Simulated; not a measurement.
Reactions of `CCCCCC(C)C`.

Isolated molecules relaxed with PBE0-D4/def2-TZVP; ΔE leaves out vibrations. CBS: MP2 limit from def2 TZ/QZ plus the TZ coupled-cluster correction, frozen cores. This one scheme is used for every species. DFT in def2-TZVPP. def2 core potentials past Kr. For Ga, Sn outer-core shells are correlated without core-valence functions, which leaves a few kJ/mol of doubt a bond. Scalar relativity is left out up to krypton. Each species was taken in one conformer, which may not be the lowest.

| reaction | CCSD(T)/CBS(def2) (kJ/mol) |
| --- | --- |
| `CCCCCC(C)C` + `BNC(C)C` → `BN(C(C)C)C(C)C` + `CCCCC` | 25 |
| `CCCCCC(C)C` + `C[O][Sn]([CH3])([F])[SH]` → `C[O][Sn]([CH3])([F])[S]C` + `CCCCC(C)C` | 16 |
| `CCCCCC(C)C` + `CCCCCS` → `CCCCCSCCCCC` + `CCC` | 7 |
| `CCCCCC(C)C` + `[OH][Ga]([F])[SH]` → `C[O][Ga]([F])[SH]` + `CCCCC(C)C` | 61 |
| `CCCCCC(C)C` + `CC(C)(C)O` → `CCCCOC(C)(C)C` + `CC(C)C` | 36 |
| `CCCCCC(C)C` + H₂S → `CCCCS` + `CC(C)C` | 7 |
| `CCCCCC(C)C` → `CC[C@@H](C)[C@H](C)CC` | ? |
| `CCCCCC(C)C` → `CC(C)(C)C(C)(C)C` | ? |
| `CCCCCC(C)C` + `OCF` → `CCCOCF` + `CCC(C)C` | 34 |
| `CCCCCC(C)C` → `CCCCC(C)CC` | ? |

Problem. Fill in the missing values. (Best estimate.)

Solution. The program gave: `CCCCCC(C)C` → `CC[C@@H](C)[C@H](C)CC`: +2.6 kJ/mol; `CCCCCC(C)C` → `CC(C)(C)C(C)(C)C`: -5.1 kJ/mol; `CCCCCC(C)C` → `CCCCC(C)CC`: +3.0 kJ/mol.

Largest T1 diagnostic: 0.014, for `[OH][Ga]([F])[SH]`.

Wall times of runs on species here: PBE0-D4/def2-TZVP vibrational analysis (8 runs), 2.9 s to 4.7 min each. They ran on 2 to 4 threads of various AMD EPYC, Arm Neoverse and Intel Xeon processors (where recorded), plus one NVIDIA H100 GPU for 2 of the runs. Some shared hosts and GPUs; development build.
